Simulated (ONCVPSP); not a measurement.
**Building the ONCV potential for niobium (PBE, scalar-relativistic).**

The input file (ONCVPSP 4.0.1):

```
# ATOM AND REFERENCE CONFIGURATION
# atsym  z   nc   nv     iexc    psfile
  Nb 41.00    8    2        4      upf
#
#   n    l    f
    1    0    2.00
    2    0    2.00
    2    1    6.00
    3    0    2.00
    3    1    6.00
    3    2   10.00
    4    0    2.00
    4    1    6.00
    4    2    4.00
    5    1    1.00
#
# PSEUDOPOTENTIAL AND OPTIMIZATION
# lmax
    2
#
#   l,   rc,      ep,       ncon, nbas, qcut
    0    3.60    0.20    4    9    1.50
    1    3.55    0.00    4    7    2.00
    2    1.75    0.00    3    6    5.60
#
# LOCAL POTENTIAL
# lloc, lpopt,  rc(5),   dvloc0
    4    5    1.45    1.00
#
# VANDERBILT-KLEINMAN-BYLANDER PROJECTORs
# l, nproj, debl
    0    2    2.00
    1    1    3.90
    2    2    2.70
#
# MODEL CORE CHARGE
# icmod, fcfact, rcfact
    1    0.20    0.00
#
# LOG DERIVATIVE ANALYSIS
# epsh1, epsh2, depsh
   -2.00    5.00    0.02
#
# OUTPUT GRID
# rlmax, drl
    6.00    0.01
#
# TEST CONFIGURATIONS
# ncnf
    4
# nvcnf
#   n    l    f
    3
    4    2    4.00
    5    1    0.00
    5    0    1.00
#
    2
    4    2    4.00
    5    1    0.00
#
    2
    4    2    3.00
    5    1    0.00
#
    3
    4    2    3.00
    5    1    1.00
    5    0    1.00
#
```

Command:

```bash
oncvpsp.x < Nb.dat > Nb.out
```

Resulting log (shortened: citation, most of the input echo, consistency checks and plot data are left out):

```
ONCVPSP  (Optimized Norm-Conservinng Vanderbilt PSeudopotential)
scalar-relativistic version 4.0.1

#   n    l    f        energy (Ha)
    1    0    2.00    -6.9124847E+02
    2    0    2.00    -9.6725701E+01
    2    1    6.00    -8.6370907E+01
    3    0    2.00    -1.6175781E+01
    3    1    6.00    -1.2790734E+01
    3    2   10.00    -7.2579521E+00
    4    0    2.00    -2.1917052E+00
    4    1    6.00    -1.3148363E+00
    4    2    4.00    -1.5344059E-01
    5    1    1.00    -6.4443117E-02

Reference configufation results
  iterations    25
  all-electron total energy (Ha)   -3.81950361D+03

Begin loop to  construct optimized pseudo wave functions
and semi-local pseudopoentials for all angular momenta

WARNING wellstate: moderately localized bound state found for n= 5 l=  0
WARNING scattering state with energy  0.05000000
WARNING will be used for the first projector

   Wellstate for l =  0  n =  6
     eigenvalue =   0.0500
     asymptotic potential =   0.5500
     half-point radius = 13.4237

   Wellstate for l =  0  n =  8
     eigenvalue =   2.0500
     asymptotic potential =   2.5500
     half-point radius =  5.9705

Calculating optimized projector #   1

 for l=   0

    Fraction of norm inside rc  0.144630
    Optimizing pswf for qcut=   1.50 a_B^-1,  ecut=   1.12 Ha
    Residual kinetic energy error=  2.92D-03 Ha

    Energy error per electron        Cutoff
         Ha          eV             Ha
         0.01000     0.27211        0.42
         0.00100     0.02721        2.74
         0.00010     0.00272       16.24
         0.00001     0.00027       19.69

Calculating optimized projector #   2

 for l=   0

    Fraction of norm inside rc  0.234789
    Optimizing pswf for qcut=   1.50 a_B^-1,  ecut=   1.12 Ha
    Residual kinetic energy error=  6.70D-01 Ha

    Energy error per electron        Cutoff
         Ha          eV             Ha
         0.01000     0.27211        6.01
         0.00100     0.02721       21.53
         0.00010     0.00272       25.30
         0.00001     0.00027       30.95

Calculating optimized projector #   1

 for l=   1

    Fraction of norm inside rc  0.220153
    Optimizing pswf for qcut=   2.00 a_B^-1,  ecut=   1.99 Ha
    Residual kinetic energy error=  3.31D-04 Ha

    Energy error per electron        Cutoff
         Ha          eV             Ha
         0.01000     0.27211        0.34
         0.00100     0.02721        1.22
         0.00010     0.00272        3.76
         0.00001     0.00027        9.88

   Wellstate for l =  2  n =  6
     eigenvalue =   2.5466
     asymptotic potential =   3.0466
     half-point radius =  3.5005

Calculating optimized projector #   1

 for l=   2

    Fraction of norm inside rc  0.426439
    Optimizing pswf for qcut=   5.60 a_B^-1,  ecut=  15.68 Ha
    Residual kinetic energy error=  5.41D-04 Ha

    Energy error per electron        Cutoff
         Ha          eV             Ha
         0.01000     0.27211       11.22
         0.00100     0.02721       14.72
         0.00010     0.00272       36.37
         0.00001     0.00027       61.60

Calculating optimized projector #   2

 for l=   2

    Fraction of norm inside rc  0.111048
    Optimizing pswf for qcut=   5.60 a_B^-1,  ecut=  15.68 Ha
    Residual kinetic energy error=  4.14D-03 Ha

    Energy error per electron        Cutoff
         Ha          eV             Ha
         0.01000     0.27211       14.03
         0.00100     0.02721       18.59
         0.00010     0.00272       46.20
         0.00001     0.00027       58.00

Construct Vanderbilt / Kleinmman-Bylander projectors

B matrix Hermiticity error, ll=   0
   1   2   -3.3068E-05

  Orthonormal projector coefficients  5.8628E+00  1.1884E+00

B matrix Hermiticity error, ll=   2
   1   2   -1.9562E-04

  Orthonormal projector coefficients  4.0229E+02 -2.6511E+00

Model core correction analysis
  based on d2Exc/dn_idn_j

d2excae - all-electron derivatives

   -1.814811D-02   -3.160121D-03
   -4.083003D-03   -2.953667D-03

d2excps - pseudofunction derivatives with no core correction

   -3.451626D-02   -3.934550D-03
   -4.992380D-03   -3.418937D-03

rms 2nd derivative error    8.209132E-03

Polynomial model core charge

d2excps - pseudofunction derivatives with core correction

   -2.420354D-02   -3.519753D-03
   -4.442667D-03   -2.995602D-03

rms 2nd derivative error    3.038449E-03

Pseudoatom total energy   -4.842050

Diagnostic tests using Vanderbilt-Kleinman-Bylander pseudopotentials
  1 or more projectors used as specified by nproj input data

   l    rcore       rmatch      e in        delta e   norm test  slope test

   0   3.6102190   3.7198330   0.0500000  -0.0000001   1.0000506   1.0000506
   0   3.6102190   3.7198330   2.0500000   0.0000039   1.0000852   1.0000852

   1   3.5672831   3.6755936  -0.0644431   0.0000001   1.0000009   0.9999985

   2   1.7505635   1.8037144  -0.1534406  -0.0000314   0.9999518   0.9996332
   2   1.7505635   1.8037144   2.5465594   0.0000200   1.0000325   1.0000325

 Testing for bound ghosts
   n   l    E NL Schr. Eq   E Basis Diag.   E Cutoff

       0                       -0.476421     27.21  WARNING - GHOST(-)
       0                       -0.174540     27.21  WARNING - GHOST(-)

       1                       -0.788490     11.97  WARNING - GHOST(-)
   2   1       -0.064443       -0.060284     11.97

   3   2       -0.153472       -0.142505     59.81

 Testing for highly-localized positive-energy ghosts
       l    <radius>/rc     E Basis Diag.   E Cutoff

       2        0.479465      416.668243     59.81  WARNING - GHOST(+)

Test configuration 0

   n   l     f        eae           eps        diff
   1   0  2.0000 -691.24847125
   2   0  2.0000  -96.72570146
   2   1  6.0000  -86.37090704
   3   0  2.0000  -16.17578121
   3   1  6.0000  -12.79073415
   3   2 10.0000   -7.25795208
   4   0  2.0000   -2.19170525
   4   1  6.0000   -1.31483626
   4   2  4.0000   -0.15344059   -0.15347196   -3.14D-05
   5   1  1.0000   -0.06444312   -0.06444306    5.96D-08

    Total energies and differences
      AE_ref= -3.81950361D+03  AE_tst= -3.81950361D+03  dif=  0.00D+00
      PS_ref= -4.84205011D+00  PS_tst= -4.84205011D+00  dif=  1.33D-14
      PSP excitation error= -1.33D-14

Test configuration 1

psatom: WARNING lschvkbb convergence error n,l,iter=   1   0   2
ea(ii),et,emin,emax -3.462162E-01 -3.808378E-01 -3.808378E-01 -3.808378E-01
run_config: WARNING for fully non-local PS atom, stg. 2
 WARNING no output for configuration 2

Test configuration 2

   n   l     f        eae           eps        diff
   1   0  2.0000 -691.43928562
   2   0  2.0000  -96.91438472
   2   1  6.0000  -86.55977926
   3   0  2.0000  -16.36471742
   3   1  6.0000  -12.97966768
   3   2 10.0000   -7.44673710
   4   0  2.0000   -2.38164956
   4   1  6.0000   -1.50567377
   4   2  4.0000   -0.34208150   -0.34117220    9.09D-04

    Total energies and differences
      AE_ref= -3.81950361D+03  AE_tst= -3.81936817D+03  dif=  1.35D-01
      PS_ref= -4.84205011D+00  PS_tst= -4.70637824D+00  dif=  1.36D-01
      PSP excitation error= -2.29D-04

Test configuration 3

psatom: WARNING lschvkbb convergence error n,l,iter=   2   1  25
ea(ii),et,emin,emax -2.071378E-01 -2.149321E-01 -2.149321E-01 -2.149321E-01
run_config: WARNING for fully non-local PS atom, stg. 1
 WARNING no output for configuration 4

Test configuration 4

psatom: WARNING lschvkbb convergence error n,l,iter=   2   1  33
ea(ii),et,emin,emax -1.714968E-01 -1.772582E-01 -1.772582E-01 -1.772582E-01
run_config: WARNING for fully non-local PS atom, stg. 1
 WARNING no output for configuration 5
```

Note: ghosts flagged at negative energy: s at -13.0 eV, p at -21.5 eV (a further GHOST(-) flag falls on a real empty level of the atom); GHOST(+) flags only above 600 eV. A true bound ghost makes a file unfit for plane-wave use.

The run took about 2.7 s on one core of a shared server CPU.
